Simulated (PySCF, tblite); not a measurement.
C3H6F3NSi.
Cartesian coordinates in Å at the PBE0-D3(BJ)/def2-SVP level; atoms count from 1:
```xyz
14
C3H6F3NSi angstrom
F      2.9790    0.5951    0.8737
C      2.4876   -0.2698    0.0144
F      3.3446   -1.2146   -0.2751
C      1.2617   -0.1670   -0.4971
F      0.8454   -1.1045   -1.3558
C      0.2530    0.8837   -0.1732
N     -0.9233    0.3895    0.5030
Si    -2.2413   -0.4253   -0.2894
H      0.7415    1.6767    0.4142
H     -0.0587    1.3494   -1.1253
H     -0.7575    0.1728    1.4805
H     -2.4048    0.2367   -1.6178
H     -3.4666   -0.2465    0.5471
H     -2.0669   -1.8965   -0.5156
```

Jobs on this species (14 atoms, 72 electrons) with PySCF (density fitting). Hardware of each: one thread of an Arm Neoverse N1, no GPU, on a shared host. Times come from a shared host and carry two figures at best.

**Question.** Rank these jobs by wall time, shortest first.
A. PBE0/pcSseg-1; shieldings, charges and field gradients; 173 basis functions
B. wB97X-D/def2-SVPD; 10 singlets by full TDDFT, 4 Tamm–Dancoff triplets, polarisability, ΔSCF ions; 221 basis functions

**Answer.** A (41 s), B (5.1 min).

All jobs:

```csv
level and settings,work,basis functions,SCF cycles,wall time
PBE0/pcSseg-1,"shieldings, charges and field gradients",173,14,41 s
wB97X-D/pcSseg-1,shieldings,173,14,48 s
"PBE0-D3(BJ)/def2-SVP, grid level 1",geometry optimisation from a GFN2-xTB start shaken at random,146,94,3.6 min
wB97X-D/def2-SVPD,"10 singlets by full TDDFT, 4 Tamm–Dancoff triplets, polarisability, ΔSCF ions",221,14,5.1 min
```
